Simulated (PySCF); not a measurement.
## Finite-field polarisability of Al⁻ (aluminium, charge -1)

[Ne] 3s2 3p2, high-spin 3P determinant. All numbers are calculated (PySCF 2.14, the spin-free X2C one-electron Hamiltonian (Gaussian nucleus), in aug-cc-pVDZ-DK (5s4p2d, 27 functions)). Frozen: [Ne]. Energy changes in a uniform field (μhartree):

```
axis   F (au)        HF       MP2      CCSD   CCSD(T)
   x   0.0014  -105.755   -94.414   -98.393   -98.295
   x   0.0028  -422.878  -377.746  -393.487  -393.095
   y  0.00083  -100.421   -90.385   -93.623   -93.633
   y  0.00166  -403.266  -361.594  -374.997  -374.904
```

By symmetry the remaining axis equals y.

Derive α along x at CCSD(T) from the two fields.

With ΔE = −αF²/2 − γF⁴/24, α = −(16 ΔE(F) − ΔE(2F))/(6F²) = 100.3 bohr³.

And the mean polarisability at each level?

The components xx, yy, zz at CCSD(T) are 100.3, 271.7, 271.7, the third axis being equal by symmetry to one of the two computed. Means: HF 230.1, MP2 207.0, CCSD 214.6, CCSD(T) 214.6 bohr³.

The polarisability of an anion needs two sets of diffuse s and p functions; this basis lacks them, so these values show the method and not the converged property.

A double-zeta set is small for polarisabilities.
